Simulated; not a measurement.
Input:

Input:
```yaml
crystal:
  periodic: [false, false, false]
  atoms:
    - {symbol: Si, position_ang: [-1.09196161, -0.41577761, 0.17444630]}
    - {symbol: S, position_ang: [1.02738743, 0.42233449, -0.26092314]}
    - {symbol: H, position_ang: [-1.02486916, -0.84467181, 1.57607692]}
    - {symbol: H, position_ang: [-1.88919264, 0.78418361, -0.10411425]}
    - {symbol: H, position_ang: [-1.14302774, -1.48132274, -0.83306849]}
    - {symbol: H, position_ang: [1.74924731, -0.59625727, 0.25757221]}
    - {symbol: H, position_ang: [1.15710591, 1.20160281, 0.83605558]}
basis:
  gaussian:
    orbitals: def2-TZVPD
hamiltonian:
  xc: {name: HSE06}
total_charge: 1
output: {forces: true}
```

Question: What final total energy does it print?

Answer: -690.14560 Eh (HSE06/def2-TZVPD). The basis has 134 functions.

It need not be the lowest isomer of its formula.
